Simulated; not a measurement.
The same group exchange along the group B, Al, Ga, In.

Isolated molecules relaxed with PBE0-D4/def2-TZVP; ΔE leaves out vibrations. CCSD(T)/CBS is the MP2 limit (def2-TZVPP, def2-QZVPP) plus CCSD(T) − MP2 in def2-TZVPP, frozen cores. This one scheme is used for every species. Elements past krypton have def2 core potentials. For Br, Ga, In outer-core shells are correlated without core-valence functions, which leaves a few kJ/mol of doubt a bond. Scalar relativity is left out up to krypton. One conformer a species, not always the lowest. Close contacts that the SMILES don't draw, and that count in the energies: Br···B 2.47 Å in `CBCBr`; Br···In 3.07 Å in `[CH3][InH][CH2]Br`; Br···Ga 2.83 Å in `[CH3][GaH][CH2]Br`.

**Question.** Order these by ΔE at CCSD(T)/CBS, lowest first. (Best estimate.)
A. `[CH3][GaH][CH2]Br` + `CC` → `CCCBr` + `[CH3][GaH2]`
B. `[CH3][InH][CH2]Br` + `CC` → `CCCBr` + `[CH3][InH2]`
C. `CBCBr` + `CC` → `CCCBr` + `BC`

**Answer.** B (+0.28 eV), A (+0.38 eV), C (+0.54 eV).

Largest T1 diagnostic: 0.013, for `[CH3][InH2]`.

Wall-clock times of runs on species here: CCSD(T)/def2-QZVPP single point (2 runs), 6.5 s to 4.8 min each. They ran on 2 threads (processor not recorded), plus one NVIDIA H100 GPU for one of the runs. Some shared GPUs; development build.
